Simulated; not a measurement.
Series: full-size tin-oxo football cages [(RSn)12O14(OH)6]2+. Isolated molecules, 0 K electronic values unless said otherwise. Each species was relaxed from one start; no search for lower structures was made at this level. In the def2 sets, heavy atoms carry core potentials.

The numbers are results of PBE-D3(BJ)/def2-SVP, not measurements.

| species | vertical electron affinity (Delta-SCF) (eV) | LUMO (eV) | HOMO–LUMO gap (eV) |
|---|---|---|---|
| R = CH3 | ___ | -7.45 | 3.53 |
| R = CH2=CH ([(CH2=CHSn)12O14(OH)6]2+) | 6.15 | -7.43 | 3.42 |
| R = C2H5 ([(C2H5Sn)12O14(OH)6]2+) | 5.95 | -7.23 | 3.22 |
| R = CF3 | ___ | ___ | 2.98 |
| R = CF3CH2 ([(CF3CH2Sn)12O14(OH)6]2+) | 6.92 | -8.23 | ___ |
| R = n-C4H9 ([(n-C4H9Sn)12O14(OH)6]2+) | 5.76 | -6.96 | 3.17 |

### Question
Some entries are withheld; supply them.

### Answer

- R = CH3, vertical electron affinity (Delta-SCF) (eV): 6.11
- R = CF3, vertical electron affinity (Delta-SCF) (eV): 7.70
- R = CF3, LUMO (eV): -9.04
- R = CF3CH2 ([(CF3CH2Sn)12O14(OH)6]2+), HOMO–LUMO gap (eV): 3.46
